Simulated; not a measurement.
C3H10Cl3FOSiTi, closed shell: at the start structure of a reaction step.

in.yaml

```yaml
crystal:
  periodic: [false, false, false]
  atoms:
    - {symbol: Si, position_ang: [-0.571232, -0.233923, -0.720239]}
    - {symbol: F, position_ang: [0.791326, -0.716110, 0.073789]}
    - {symbol: C, position_ang: [-0.075434, 1.240850, -1.727406]}
    - {symbol: C, position_ang: [-1.831940, 0.157190, 0.580367]}
    - {symbol: C, position_ang: [-1.045811, -1.694002, -1.761862]}
    - {symbol: Ti, position_ang: [2.060627, -0.090616, 1.971622]}
    - {symbol: O, position_ang: [1.273673, 1.443997, 1.508199]}
    - {symbol: Cl, position_ang: [3.691533, -0.790103, 0.675664]}
    - {symbol: Cl, position_ang: [0.752252, -1.587315, 2.922081]}
    - {symbol: Cl, position_ang: [3.189040, 0.631166, 3.707099]}
    - {symbol: H, position_ang: [0.288012, 2.039337, -1.077426]}
    - {symbol: H, position_ang: [0.719207, 0.984867, -2.432302]}
    - {symbol: H, position_ang: [-0.924973, 1.622250, -2.300577]}
    - {symbol: H, position_ang: [-2.777117, 0.454292, 0.117106]}
    - {symbol: H, position_ang: [-1.490441, 0.975788, 1.216976]}
    - {symbol: H, position_ang: [-2.023370, -0.711294, 1.214687]}
    - {symbol: H, position_ang: [-0.248976, -1.952705, -2.463097]}
    - {symbol: H, position_ang: [-1.946998, -1.475654, -2.341673]}
    - {symbol: H, position_ang: [-1.249633, -2.568538, -1.139518]}
    - {symbol: H, position_ang: [1.420253, 2.270623, 1.976510]}
basis:
  gaussian: {orbitals: def2-TZVPP}
hamiltonian: {xc: {name: BHLYP}, dispersion: d4}
```

Command:

```bash
dft run in.yaml --threads 11 --pin off --events-out ev --progress --plain --max-ram 110592MiB --backend cuda --devices 0, --max-vram 75GiB
```

The run's output:

```
Functional definition: BHLYP
  name "BHLYP"
  cite "Becke, J. Chem. Phys. 98, 1372 (1993) doi:10.1063/1.464304"
  cite "Becke, Phys. Rev. A 38, 3098 (1988) doi:10.1103/PhysRevA.38.3098"
  cite "Lee, Yang & Parr, Phys. Rev. B 37, 785 (1988) doi:10.1103/PhysRevB.37.785"
  parameter a = 0.5
  exchange = (1 - a)*b88_x + a*exact_x
  correlation = lyp_c
3501 factors; their error is unknown
mean field evaluation 1: about -76592.6590 eV, gradient 9.0e1 eV
mean field evaluation 2: about -76509.6240 eV, gradient 2.7e2 eV
mean field evaluation 4: about -76607.4432 eV, gradient 2.3e1 eV
mean field evaluation 8: about -76608.4247 eV, gradient 3.9e-1 eV
mean field evaluation 16: about -76608.9629 eV, gradient 3.1e-4 eV
mean field -76608.96294306 eV, -2815.3274607375 hartree, gradient 6.5e-5 eV, S^2 0.000000; 0 other end points of the search recorded, 0 dependent functions left out
reference -76608.96322211 eV, -2815.3274709921 hartree; 66, 66 occupied and 461, 461 virtual orbitals, 3501 factors
Total energy: -76609.87725743 eV, -2815.3610611706 hartree
```

The lines “mean field evaluation” count trial sets of orbitals through the whole run, from several starts and some on an approximate energy, so they need not fall steadily or lie above the final value.

The run took 2.3 s on 11 CPU threads of an AMD EPYC 7R13 and one NVIDIA H100 (shared host), with 1.4 GiB of host memory at its peak.
